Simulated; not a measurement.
One change: `CSC(F)[SiH3]` becomes `FC([SiH3])Br`.

PBE0-D4/def2-TZVP geometries, multiplicity 1. Each molecule was computed in one conformer, which needn't be the lowest.

Scalar relativity is left out up to krypton.

```tsv
property	`CSC(F)[SiH3]`
size of the dipole moment (PBE/def2-TZVPP) / D	1.79
LUMO energy (B3LYP/def2-TZVPP) / eV	0.08
HOMO energy (ωB97M-V/def2-TZVPP) / eV	-9.25
HOMO–LUMO gap (PBE/def2-TZVPP) / eV	5.22
HOMO energy (PBE0/def2-TZVPP) / eV	-7.03
HOMO energy (B3LYP/def2-TZVPP) / eV	-6.80
```

Question: Give the same properties after the change, and the shifts. (Best estimate.)

Answer: the program gave:
| property | `FC([SiH3])Br` | shift |
| --- | --- | --- |
| size of the dipole moment (PBE/def2-TZVPP) / D | 1.57 | -0.22 |
| LUMO energy (B3LYP/def2-TZVPP) / eV | -0.87 | -0.95 |
| HOMO energy (ωB97M-V/def2-TZVPP) / eV | -10.28 | -1.03 |
| HOMO–LUMO gap (PBE/def2-TZVPP) / eV | 5.16 | -0.06 |
| HOMO energy (PBE0/def2-TZVPP) / eV | -8.04 | -1.01 |
| HOMO energy (B3LYP/def2-TZVPP) / eV | -7.81 | -1.01 |

With PBE0 the HOMO falls by 1.01 eV and the LUMO falls by 0.92 eV, so the gap widens by about 0.09 eV. PBE moves the HOMO by -0.93 eV and ωB97M-V by -1.03 eV. Dipoles are sizes alone; their direction can turn.

B3LYP here is the variant with VWN-RPA as its local correlation; programs differ in this.

Spin–orbit coupling is left out; it splits and shifts lone-pair levels of the heavy atoms by tenths of an eV.

Positive LUMOs are unbound, so they and the gaps depend on the basis.

Wall times of runs on species here (8 to 12 atoms): PBE0-D4/def2-TZVPP single point (2 runs), 2.6 to 3.8 s each; wB97M-V/def2-TZVPP single point (2 runs), 9 to 13 s each; PBE0-D4/def2-TZVP relaxation (2 runs), 22 to 41 s each. They ran on 4 threads of Arm Neoverse V1. The hosts were shared with other jobs. The program was a development build.
